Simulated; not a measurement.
Species: the berkelium ion Bk+. Configuration: [Rn] 5f9 7s1.

Method: Dirac Kohn-Sham, PBE, spin-unpolarised, spherical densities, finite nucleus; open shells fill j = l - 1/2 first; Fermi nuclear charge, rms radius 5.82 fm (estimated from 0.836 A^(1/3) + 0.57 fm); computed with a radial shooting solver on a logarithmic mesh with Libxc functionals.

Energy parts (hartree):
total: -32198.9566
kinetic: 40598.8274
electron-nucleus: -84171.5813
Hartree: 11902.4098
exchange-correlation: -528.6125

Orbitals (lengths in bohr, moments of r in powers of bohr; r(90%) holds 90 % of the orbital's charge):
| orbital | occ. | eigenvalue (hartree) | r(90%) | <r> | <r^2> | small-component weight |
|---|---|---|---|---|---|---|
| 1s1/2 | 2 | -4840.059 | 0.0235 | 0.01261 | 0.0002249 | 1.44e-01 |
| 2s1/2 | 2 | -922.7703 | 0.0827 | 0.05203 | 0.003282 | 3.44e-02 |
| 2p1/2 | 2 | -892.6511 | 0.0712 | 0.04177 | 0.002229 | 3.46e-02 |
| 2p3/2 | 4 | -709.0478 | 0.0857 | 0.05270 | 0.003388 | 2.86e-02 |
| 3s1/2 | 2 | -236.9816 | 0.201 | 0.1358 | 0.02127 | 1.19e-02 |
| 3p1/2 | 2 | -222.9641 | 0.193 | 0.1271 | 0.01897 | 1.19e-02 |
| 3p3/2 | 4 | -180.0747 | 0.220 | 0.1467 | 0.02503 | 1.01e-02 |
| 3d3/2 | 4 | -157.8354 | 0.196 | 0.1260 | 0.01865 | 9.99e-03 |
| 3d5/2 | 6 | -149.4069 | 0.203 | 0.1317 | 0.02024 | 9.56e-03 |
| 4s1/2 | 2 | -62.34019 | 0.421 | 0.2937 | 0.09752 | 4.41e-03 |
| 4p1/2 | 2 | -55.86279 | 0.422 | 0.2909 | 0.09651 | 4.31e-03 |
| 4p3/2 | 4 | -44.38478 | 0.474 | 0.3287 | 0.1228 | 3.62e-03 |
| 4d3/2 | 4 | -34.08526 | 0.478 | 0.3234 | 0.1205 | 3.41e-03 |
| 4d5/2 | 6 | -32.01469 | 0.494 | 0.3344 | 0.1286 | 3.25e-03 |
| 4f5/2 | 6 | -18.44931 | 0.491 | 0.3190 | 0.1186 | 2.91e-03 |
| 4f7/2 | 8 | -17.88600 | 0.499 | 0.3243 | 0.1224 | 2.84e-03 |
| 5s1/2 | 2 | -14.28475 | 0.849 | 0.6022 | 0.4056 | 1.49e-03 |
| 5p1/2 | 2 | -11.65995 | 0.884 | 0.6221 | 0.4348 | 1.39e-03 |
| 5p3/2 | 4 | -8.77623 | 0.998 | 0.7024 | 0.5539 | 1.14e-03 |
| 5d3/2 | 4 | -4.92085 | 1.13 | 0.7746 | 0.6816 | 9.30e-04 |
| 5d5/2 | 6 | -4.49190 | 1.17 | 0.8025 | 0.7319 | 8.75e-04 |
| 6s1/2 | 2 | -2.21731 | 1.90 | 1.334 | 1.992 | 3.56e-04 |
| 6p1/2 | 2 | -1.45065 | 2.16 | 1.492 | 2.510 | 2.82e-04 |
| 6p3/2 | 4 | -1.00726 | 2.57 | 1.763 | 3.513 | 2.00e-04 |
| 5f5/2 | 6 | -0.38775 | 1.99 | 1.222 | 1.874 | 4.26e-04 |
| 7s1/2 | 1 | -0.33896 | 5.28 | 3.638 | 14.86 | 4.45e-05 |
| 5f7/2 | 3 | -0.33454 | 2.09 | 1.273 | 2.058 | 4.01e-04 |

The highest occupied level is 5f7/2 at -9.103 eV. The electron density at the nucleus is 9.453e+06 e/bohr^3. Summed over all electrons, <r^2> = 70.58 bohr^2, which gives a Langevin (diamagnetic) susceptibility term of -55.9 x 10^-6 cm^3/mol. The density falls to 0.001 e/bohr^3 at r = 4.46 bohr. For comparison, the ionisation energy in NIST's Atomic Spectra Database is 11.9 eV (semi-empirical). In exact Kohn-Sham theory the highest level is minus the ionisation energy, but local and semilocal functionals leave it too shallow, through self-interaction and a potential that decays too fast; potentials with the right tail come closer.

Beside tabulated values, note that spin-unpolarised runs miss the spin-polarisation part of the exchange energy of open shells.

The run behind this needed 0.21 s (wall time) on one thread (processor not recorded).
